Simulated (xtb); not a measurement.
xtb input (GFN1-xTB) for a single point on linear SiCN⁻ at a B3LYP-D3(BJ)/def2-TZVP geometry. The run is spin-restricted (no unpaired electrons), so two electrons are spread evenly over a degenerate π pair; this is not the triplet that Hund's rule favours as the ground state:

```bash
xtb mol.xyz --gfn 1 --sp --chrg -1 --uhf 0
```
mol.xyz:
```
3

Si    -0.00000000    -0.00000000    -1.19806185
C      0.00000000     0.00000000     0.65686514
N      0.00000000     0.00000000     1.83309643
```

Output:

```
           -------------------------------------------------
          |                Calculation Setup                |
           -------------------------------------------------

           -------------------------------------------------
          |                 G F N 1 - x T B                 |
           -------------------------------------------------

        Reference                      10.1021/acs.jctc.7b00118
      * Hamiltonian:
        H0-scaling (s, p, d)           1.850000    2.250000    2.000000
        zeta-weighting                 0.000000
      * Dispersion:
        s8                             2.400000
        a1                             0.630000
        a2                             5.000000
        s9                             0.000000
      * Repulsion:
        kExp                           1.500000
        rExp                           1.000000
      * Coulomb:
        alpha                          2.000000
        third order                    atomic
        anisotropic                    false
      * Halogen bond correction:
        rad-scale                      1.300000
        damping                        0.440000

          ...................................................
          :                      SETUP                      :
          :.................................................:
          :  # basis functions                  18          :
          :  # atomic orbitals                  17          :
          :  # shells                            7          :
          :  # electrons                        14          :
          :  # halogen bonds                     0          :
          :  max. iterations                   250          :
          :  Hamiltonian                  GFN1-xTB          :
          :  restarted?                      false          :
          :  GBSA solvation                  false          :
          :  PC potential                    false          :
          :  electronic temp.          300.0000000     K    :
          :  accuracy                    1.0000000          :
          :  -> integral cutoff          0.2500000E+02      :
          :  -> integral neglect         0.1000000E-07      :
          :  -> SCF convergence          0.1000000E-05 Eh   :
          :  -> wf. convergence          0.2000000E-04 e    :
          :  Broyden damping             0.4000000          :
          :  net charge                         -1          :
          :  unpaired electrons                  0          :
          ...................................................

 iter      E             dE          RMSdq      gap      omega  full diag
   1     -7.2945413 -0.729454E+01  0.123E+01    0.00       0.0  T
   2     -7.2675588  0.269825E-01  0.636E+00    0.00       1.0  T
   3     -7.2917822 -0.242234E-01  0.433E+00    0.00       1.0  T
   4     -7.3101064 -0.183243E-01  0.146E+00    0.00       1.0  T
   5     -7.3101176 -0.111526E-04  0.295E-01    0.00       1.0  T
   6     -7.3101879 -0.703208E-04  0.203E-01    0.00       1.0  T
   7     -7.3102109 -0.229413E-04  0.944E-02    0.00       1.0  T
   8     -7.3102177 -0.688162E-05  0.570E-02    0.00       1.0  T
   9     -7.3102222 -0.442066E-05  0.150E-03    0.00      38.5  T
  10     -7.3102222 -0.383153E-08  0.467E-04    0.00     123.5  T
  11     -7.3102222 -0.254058E-09  0.178E-04    0.00     325.2  T
  12     -7.3102222 -0.293339E-10  0.329E-07    0.00  100000.0  T

   *** convergence criteria satisfied after 12 iterations ***

         #    Occupation            Energy/Eh            Energy/eV
      -------------------------------------------------------------
         1        2.0000           -0.6376902             -17.3524
         2        2.0000           -0.5202117             -14.1557
         3        2.0000           -0.4216743             -11.4743
         4        2.0000           -0.3947271             -10.7411
         5        2.0000           -0.3947271             -10.7411
         6        2.0000           -0.3656378              -9.9495
         7        1.0000           -0.2972505              -8.0886 (HOMO)
         8        1.0000           -0.2972505              -8.0886 (LUMO)
         9                         -0.1564269              -4.2566
        10                         -0.1564269              -4.2566
        11                         -0.1426315              -3.8812
        12                         -0.0404332              -1.1002
       ...                                ...                  ...
        17                          1.2124581              32.9927
      -------------------------------------------------------------
                  HL-Gap            0.0000000 Eh            0.0000 eV
             Fermi-level           -0.2972505 Eh           -8.0886 eV

 SCC (total)                   0 d,  0 h,  0 min,  0.005 sec
 SCC setup                      ...        0 min,  0.000 sec (  3.539%)
 Dispersion                     ...        0 min,  0.000 sec (  1.613%)
 classical contributions        ...        0 min,  0.000 sec (  0.681%)
 integral evaluation            ...        0 min,  0.001 sec ( 22.542%)
 iterations                     ...        0 min,  0.002 sec ( 43.179%)
 molecular gradient             ...        0 min,  0.001 sec ( 22.554%)
 printout                       ...        0 min,  0.000 sec (  5.476%)

         :::::::::::::::::::::::::::::::::::::::::::::::::::::
         ::                     SUMMARY                     ::
         :::::::::::::::::::::::::::::::::::::::::::::::::::::
         :: total energy              -7.216582579721 Eh    ::
         :: gradient norm              0.052407245673 Eh/a0 ::
         :: HOMO-LUMO gap              0.000000000000 eV    ::
         ::.................................................::
         :: SCC energy                -7.310222159207 Eh    ::
         :: -> electrostatic           0.027361830716 Eh    ::
         :: repulsion energy           0.094406865425 Eh    ::
         :: dispersion energy         -0.000767285939 Eh    ::
         :: halogen bond corr.         0.000000000000 Eh    ::
         :: add. restraining           0.000000000000 Eh    ::
         :: total charge              -1.000000000000 e     ::
         :::::::::::::::::::::::::::::::::::::::::::::::::::::

           -------------------------------------------------
          |                Property Printout                |
           -------------------------------------------------

    * Orbital Energies and Occupations

         #    Occupation            Energy/Eh            Energy/eV
      -------------------------------------------------------------
         1        2.0000           -0.6376902             -17.3524
         2        2.0000           -0.5202117             -14.1557
         3        2.0000           -0.4216743             -11.4743
         4        2.0000           -0.3947271             -10.7411
         5        2.0000           -0.3947271             -10.7411
         6        2.0000           -0.3656378              -9.9495
         7        1.0000           -0.2972505              -8.0886 (HOMO)
         8        1.0000           -0.2972505              -8.0886 (LUMO)
         9                         -0.1564269              -4.2566
        10                         -0.1564269              -4.2566
        11                         -0.1426315              -3.8812
        12                         -0.0404332              -1.1002
        13                         -0.0404332              -1.1002
        14                          0.0961313               2.6159
        15                          0.0961313               2.6159
        16                          0.6209555              16.8971
Note: The following floating-point exceptions are signalling: IEEE_DENORMAL
normal termination of xtb
        17                          1.2124581              32.9927
      -------------------------------------------------------------
                  HL-Gap            0.0000000 Eh            0.0000 eV
             Fermi-level           -0.2972505 Eh           -8.0886 eV

  Mulliken/CM5 charges         n(s)   n(p)   n(d)
     1Si   -1.11931 -1.15531   1.861  3.087  0.171
     2C     0.38741  0.53712   1.034  2.579  0.000
     3N    -0.26809 -0.38180   1.696  3.572  0.000

Wiberg/Mayer (AO) data.
largest (>0.10) Wiberg bond orders for each atom

 ---------------------------------------------------------------------------
     #   Z sym  total        # sym  WBO       # sym  WBO       # sym  WBO
 ---------------------------------------------------------------------------
     1  14 Si   1.519 --     2 C    1.357     3 N    0.162
     2   6 C    3.924 --     3 N    2.567     1 Si   1.357
     3   7 N    2.729 --     2 C    2.567     1 Si   0.162
 ---------------------------------------------------------------------------

Topologies differ in total number of bonds
Writing topology from bond orders to xtbtopo.mol

 dipole moment from electron density (au)
     X       Y       Z
  -0.0000  -0.0000   1.6714  total (Debye):    4.248

           -------------------------------------------------
          | TOTAL ENERGY               -7.216582579721 Eh   |
          | GRADIENT NORM               0.052407245673 Eh/α |
          | HOMO-LUMO GAP               0.000000000000 eV   |
           -------------------------------------------------

------------------------------------------------------------------------
------------------------------------------------------------------------
 total:
 SCF:
```
